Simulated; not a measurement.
**Ligand exchange: SiH(SiH3)Br2 + CH3Br → SiH2(SiH3)Br + CH2Br2**

Species: SiH(SiH3)Br2, singlet; CH3Br (bromomethane) `CBr`, singlet; SiH2(SiH3)Br, singlet; CH2Br2 (dibromomethane) `BrCBr`, singlet. The partners trade Br for H: Si–Br and C–H bonds give way to Si–H and C–Br.

Shapes, held fixed at every level: PBE0-D4/def2-TZVP. Programs: an electronic-structure code. The zero-point and thermal change to 298 K, harmonic and unscaled (PBE0-D4/def2-TZVP), is -7.8 kJ/mol.

```tsv
level	kind	ΔH(298 K) (kJ/mol)	less CCSD(T)/def2-TZVPP	core time (sum over the molecules)
HF/def2-SVP	Hartree–Fock	+164.4	+12.2	–
HF/def2-TZVPP	Hartree–Fock	+163.1	+10.9	–
B3LYP-D4/def2-TZVPP	global hybrid	+155.3	+3.1	54 s
PBE0-D4/def2-TZVPP	global hybrid	+158.1	+5.9	37 s
wB97M-V/def2-TZVPP	range-separated hybrid	+158.2	+6.0	2 min
wB97X-V/def2-TZVPP	range-separated hybrid	+154.9	+2.7	90 s
CCSD(T)/def2-SVP	coupled cluster or CI	+153.2	+1.0	59 s
CCSD(T)/def2-TZVPP	coupled cluster or CI	+152.2	0.0	15 min
```

The highest level, CCSD(T)/def2-TZVPP, gives ΔH(298 K) = +152.2 kJ/mol; the levels span +152.2 to +164.4. The column of differences is taken from that level and isn't an error. No measured value is set beside it here. Relativity is left out for Br. Outer-core shells of Br are correlated, in sets that cover them unevenly. Core time is wall time times threads, on shared x86 and Arm servers, and rough.

Cost: 28 timed runs behind this (inputs of 5 to 8 atoms) took 1.2 s to 3.1 min of wall time each (median 6.3 s), on 2 to 4 threads of Arm Neoverse V1 or Intel Xeon Platinum 8259CL (where recorded). Some hosts were shared, so the times are rough. The program was a development build.
